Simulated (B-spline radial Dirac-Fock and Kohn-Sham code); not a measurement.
The computed values come from a B-spline atomic structure program: multi-electron Dirac-Fock with separately optimised hole states, Breit and Lamb-shift corrections added in first order. Free neutral atoms.

Q: Order these X-ray lines by photon energy, lowest first.
A. Nd Mγ
B. W Mβ
C. Tl Mα1
D. Pa Mζ2
E. Al Kα1
F. Bi Mα1

A: A (1180.3 eV), E (1487.5 eV), B (1838.2 eV), C (2272.6 eV), D (2381.2 eV), F (2425.2 eV).
